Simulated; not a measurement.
An input meant for InH2(SMe) (CH5InS) (charge 0, singlet).

```yaml
crystal:
  periodic: [false, false, false]
  atoms:
    - {symbol: In, position_ang: [1.365578, 2.735813, -1.801313]}
    - {symbol: H, position_ang: [3.646383, 0.495505, -2.419948]}
    - {symbol: H, position_ang: [1.155372, 5.831886, -2.742947]}
    - {symbol: S, position_ang: [-2.039469, 1.216188, 0.771661]}
    - {symbol: C, position_ang: [-1.149074, -2.071609, 1.438742]}
    - {symbol: H, position_ang: [0.498294, -2.655627, 0.356279]}
    - {symbol: H, position_ang: [-2.735887, -3.286394, 0.952390]}
    - {symbol: H, position_ang: [-0.741217, -2.265763, 3.445155]}
basis:
  gaussian: {orbitals: def2-SVP}
hamiltonian: {xc: {name: LC-wPBE}}
scf: {lower_state_search: off}
output: {forces: true}
```

```sh
$ dft run in.yaml --threads 4 --pin off --events-out ev --progress --plain --max-ram 3916MiB
```

Output, abridged:

```
Functional definition: LC-wPBE
969 factors; their error is unknown
328 factors; integrals over basis functions are off by at most 8.1e-5 eV
mean field evaluation 1: about -17080.2363 eV, gradient 4.1e1 eV
mean field evaluation 2: about -16981.5210 eV, gradient 1.1e2 eV
mean field evaluation 4: about -17084.6191 eV, gradient 3.2e1 eV
mean field evaluation 8: about -17091.6871 eV, gradient 7.1e0 eV
mean field evaluation 16: about -17092.5259 eV, gradient 3.3e0 eV
mean field -17092.77086299 eV, -628.1477433186 hartree, gradient 1.7e-6 eV, S^2 0.000000; 0 other end points of the search recorded, 0 dependent functions left out
reference -17092.77086300 eV, -628.1477433190 hartree; 24, 24 occupied and 59, 59 virtual orbitals, 969 factors
Total energy: -17092.77086300 eV, -628.1477433190 hartree
Atom 0 at     1.365578     2.735813    -1.801313 Å, force     0.487869     0.242236    -0.383884 eV/Å
Atom 1 at     3.646383     0.495505    -2.419948 Å, force    -0.814522     0.723662     0.247883 eV/Å
Atom 2 at     1.155372     5.831886    -2.742947 Å, force     0.042382    -1.162256     0.375997 eV/Å
Atom 3 at    -2.039469     1.216188     0.771661 Å, force     0.410150    -0.566716    -0.037229 eV/Å
Atom 4 at    -1.149074    -2.071609     1.438742 Å, force     0.551793    -2.525429     0.581907 eV/Å
Atom 5 at     0.498294    -2.655627     0.356279 Å, force    -2.823450     0.942863     1.881444 eV/Å
Atom 6 at    -2.735887    -3.286394     0.952390 Å, force     2.863328     2.089463     0.902203 eV/Å
Atom 7 at    -0.741217    -2.265763     3.445155 Å, force    -0.717550     0.256178    -3.568322 eV/Å
Dipole moment:     0.555531     0.531945    -0.521107 e Å
Checks for a lower state left out: stability, starts, cluster_reference, orbital_swaps, neighbouring_geometries, increment
```

In this input the coordinates are in bohr but typed as ångström. The run converged. The result belongs to that input, not to the species as meant.

In the def2 sets In takes a core potential; there is no spin–orbit coupling. LC-ωPBE has ω = 0.4 bohr⁻¹.

Time and hardware: the run behind this (8 atoms in its input) took 1.7 s (wall time) on 4 threads of Arm Neoverse N1. The host was shared, and the program was a development build.
